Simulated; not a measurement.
Reaction (ligand exchange at a B–C bond): `CBCOC` + `NCS` → `CBSCN` + `COC`

Calculated with an electronic-structure code (gas phase, PBE0-D4/def2-TZVP geometries, no zero-point term in ΔE). CBS: MP2 limit from def2 TZ/QZ plus the TZ coupled-cluster correction, frozen cores. Functionals use def2-TZVPP. One conformer a species, not always the lowest.

```csv
level,ΔE (kJ/mol)
PBE0-D4,-112.3
ωB97M-V,-104.9
HF/CBS(def2),-96.9
CCSD/CBS(def2),-104.3
```

Problem. What does CCSD(T)/CBS give? (Estimate.)

Solution. The calculation gave: -109.0 kJ/mol. The listed levels differ from it by -3.3, 4.1, 12.1, 4.7 kJ/mol.

Largest T1 diagnostic among the species: 0.013.

From PBE to PBE0 (25 % exact exchange), in def2-TZVPP and without D4, ΔE moves by +3.9 kJ/mol. In def2-TZVPP, CCSD(T) changes the Hartree–Fock value by −12.5 kJ/mol (the triples alone add −4.7 kJ/mol) and MP2 changes it by −17.4 kJ/mol.

CCSD(T)/CBS has its own doubt, a few kJ/mol and more with outer-core shells, so smaller differences from it don't rank the levels.

Wall-clock times of runs on species here (8 to 14 atoms): PBE0-D4/def2-TZVPP single point (4 runs), 1.1 to 2.5 s each; CCSD(T)/def2-TZVPP single point (4 runs), 17 s to 3.1 min each. They ran on 2 to 4 threads of Arm Neoverse V1 or Arm Neoverse V2. The hosts were shared with other jobs. The program was a development build.
